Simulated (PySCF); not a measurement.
Stepwise substitution at one centre (In CH3-SH). Gas-phase values, no solvent. One relaxed conformer stands for each flexible species; it need not be the lowest. Strings in code marks are SMILES.

Level of theory: PBE-D3(BJ)/def2-TZVP // PBE0-D4/def2-TZVP run with PySCF. Excitations are Tamm–Dancoff values on a coarser integration grid. The basis has no diffuse functions, so Rydberg states are missing or too high.

```tsv
species	LUMO (eV)	S1 excitation (TDA) (eV)	HOMO (eV)	T1 excitation (TDA) (eV)	S1 oscillator strength
0 of 3 CH3 replaced by SH (`[CH3][In]([CH3])[CH3]`)	___	___	-5.85	4.13	0.000
1 of 3 CH3 replaced by SH (`[CH3][In]([CH3])[SH]` (C–In–S–H torsion 0°))	-1.65	4.68	-5.87	3.97	0.031
2 of 3 CH3 replaced by SH (`[CH3][In]([SH])[SH]` (S–In–S–H torsion 180°, S–In–S–H torsion 0°))	-1.80	4.34	-6.04	4.08	___
```

Q: What belongs in the gaps?

A: 
- 0 of 3 CH3 replaced by SH (`[CH3][In]([CH3])[CH3]`), LUMO (eV): -1.58
- 0 of 3 CH3 replaced by SH (`[CH3][In]([CH3])[CH3]`), S1 excitation (TDA) (eV): 4.35
- 2 of 3 CH3 replaced by SH (`[CH3][In]([SH])[SH]` (S–In–S–H torsion 180°, S–In–S–H torsion 0°)), S1 oscillator strength: 0.000
